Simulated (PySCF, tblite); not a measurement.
Isomers of C3H11NPSi (doublet state), one GFN2-xTB conformer each. Single-point energies are computed at B3LYP/pcH-1 (PySCF, gas phase, no added dispersion term), electronic only. GFN2-xTB treats the open shell by occupation alone, and not every SCF solution was tested for stability.

Question: Rank them by B3LYP/pcH-1 energy, lowest first (kcal/mol).
A. `[CH3:1][CH2:2][CH2:3][NH:4][SiH2:5][PH:6]` (doublet state) with C1–C2–C3–N4 62°, C2–C3–N4–Si5 78°, C3–N4–Si5–P6 -177°, N4–Si5–P6–H -57°
B. `[CH3:1][CH2:2][CH2:3][NH:4][SiH:5][PH2:6]` (doublet state) with C1–C2–C3–N4 180°, C2–C3–N4–Si5 -81°, C3–N4–Si5–P6 -179°, N4–Si5–P6–H -108° and 159°

Answer: A (0.0), B (5.2).

GFN2-xTB itself gives, in the same order: 0.0, 5.0. Both levels put the same isomer lowest.

Question: What happens when harmonic zero-point energies from GFN2-xTB frequencies are added?

Answer: 
```csv
SMILES,ZPE (kcal/mol),electronic (kcal/mol),with ZPE (kcal/mol)
CCCN[SiH2][PH],84.1,0.0,0.0
CCCN[SiH]P,84.9,5.2,6.0
```

The zero-point energies span 0.8 kcal/mol. The order is unchanged.

Question: As an exercise, what shares would exp(−E/RT) give at 2000 K from these electronic energies alone (no entropy, no degeneracies)?

Answer: RT = 3.974 kcal/mol: CCCN[SiH2][PH] 78.9 %, CCCN[SiH]P 21.1 %.

Wall-clock times with 17 atoms in the input: PySCF (2 runs), 63 to 72 s each. They ran on one thread of AMD EPYC 7B13 or Arm Neoverse V2. The times give a sense of scale. The hosts were shared, so the times are rough.
